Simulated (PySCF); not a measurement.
CH₅AlO₂, singlet, at a GFN2-xTB geometry (such geometries of metal compounds can be far from the true shape); BHANDHLYP/6-31G, TDA run with PySCF.

This input is right and runs as meant.

Here is a job for PySCF.
```python
from pyscf import gto, scf, dft, tdscf

mol = gto.M(
    atom='''
Al   -0.37979568   -0.02722167    0.72684580
H    -1.54592248   -0.80876480    1.23852091
O     0.32422214    1.00392571    1.79218659
H     0.71969968    1.59335011    2.41780966
O     0.01954173   -0.32933943   -0.84413349
C     0.30906500   -0.62103284   -2.17938408
H     1.08587093   -1.38794897   -2.23524910
H    -0.58788546   -0.98935847   -2.68343245
H     0.66108026    0.27611056   -2.69476476
''',
    basis='6-31g',
    verbose=4,
)

mf = dft.RKS(mol)
mf.xc = 'bhandhlyp'
mf.kernel()
td = mf.TDA()
td.nstates = 5
td.kernel()
td.analyze()
```

It converges to -433.87227 Eh.

Edit:
```diff
 mf.kernel()
-td = mf.TDA()
+td = mf.TDDFT_TDA()
 td.nstates = 5
```

Problem. What happens when this is run?

Solution. The class name is misspelt. The run stops with an error: `AttributeError: 'RKS' object has no attribute 'TDDFT_TDA'`.

Edit:
```diff
 ''',
-    basis='6-31g',
+    basis='sto-3g',
 )
```

Problem. What happens when this is run?

Solution. A minimal basis was used for excited states. The run ends without an error and gives excitation energies of 8.27, 8.47, 8.52, 8.74, 8.86 eV, where the correct input gives 7.15, 7.54, 7.65, 7.89, 8.00 eV.

Edit:
```diff
 mf.xc = 'bhandhlyp'
+mf.max_cycle = 2
 mf.kernel()
```

Problem. What does the program do after this edit?

Solution. The response ran on an unconverged SCF. The run doesn't converge: `WARN: Ground state SCF is not converged`.

Edit:
```diff
 td.nstates = 5
+td.max_cycle = 1
 td.kernel()
```

Problem. What does the program do after this edit?

Solution. td.max_cycle is too small. The run doesn't converge: `TD-SCF states [0, 1, 2, 3, 4] not converged.`.
